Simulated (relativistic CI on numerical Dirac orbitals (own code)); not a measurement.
Computed by Dirac-Coulomb-Breit CI, KLI orbitals optimised for each configuration, model QED, valence Slater integrals scaled by 0.85, P86 correlation energy added to each configuration (own radial code, finite nucleus).

Configurations in the expansion (outside the closed core [Xe] 4f14 5d10 6s2): 5f.6p6, 6p6.6d, 6p6.7s, 5f.6p5.6d, 6p6.7p, 6p6.5g, 5f2.6p5, 6p6.7d, 6p6.8s, 6p6.6f, 6p6.8p, 5f.6p5.6f, 5f.6p5.7s, 6p6.7f, 6p6.8d, 6p6.9s, 6p6.9p, 6p6.10s, 6p6.10p, 5f.6p5.7p, 5f.6p5.7d, 5f.6p5.8s, 5f.6p5.8p. Double excitations out of closed p, d and f shells are left out; levels of such configurations are missing from the list, as are those of other unlisted configurations, and high levels can miss mixing partners.

At this charge configurations can still be misplaced by up to about 7 % of their energy. Levels and lines within the n = 5 or 6 shells can be off by up to 10 % or somewhat more, and those that change n by about 2 %, since core polarisation is missing. Levels that differ in their count of f electrons can be misplaced by several ten thousand cm⁻¹, since the correlation energy of f electrons is missing or only estimated; rates across such gaps can be off by orders of magnitude.

Outline of the computed level scheme of Pa V. Lowest level of each configuration: 5f.6p6 2F°_5/2 at 0.0000 eV; 6p6.6d 2D_3/2 at 5.4296 eV; 6p6.7s 2S_1/2 at 9.8572 eV; 6p6.7p 2P°_1/2 at 15.3749 eV; 5f2.6p5 4G°_5/2 at 15.9949 eV; 5f.6p5.6d 4G_5/2 at 19.9513 eV.

Some strong electric-dipole decays among the lowest 45 levels: 6p6.7p 2P°_1/2 → 6p6.6d 2D_3/2 (2.3e+09 s⁻¹); 6p6.7p 2P°_3/2 → 6p6.6d 2D_5/2 (2.1e+09 s⁻¹); 6p6.7p 2P°_3/2 → 6p6.7s 2S_1/2 (1.3e+09 s⁻¹); 6p6.7p 2P°_1/2 → 6p6.7s 2S_1/2 (6.0e+08 s⁻¹); 6p6.7p 2P°_3/2 → 6p6.6d 2D_3/2 (2.5e+08 s⁻¹); 5f2.6p5 4D°_3/2 → 6p6.6d 2D_5/2 (2.1e+08 s⁻¹); 5f2.6p5 4D°_3/2 → 6p6.7s 2S_1/2 (1.3e+08 s⁻¹); 5f2.6p5 4D°_3/2 → 6p6.6d 2D_3/2 (2.3e+07 s⁻¹).

LS names give the leading component of a level, which can be under half, so a name can repeat, a term be missing and a line seem to break the LS rules.

Cost: the run behind this took 5.4 s on one thread of Intel Xeon Platinum 8259CL (Skylake/Cascade Lake). The host was shared with other jobs.
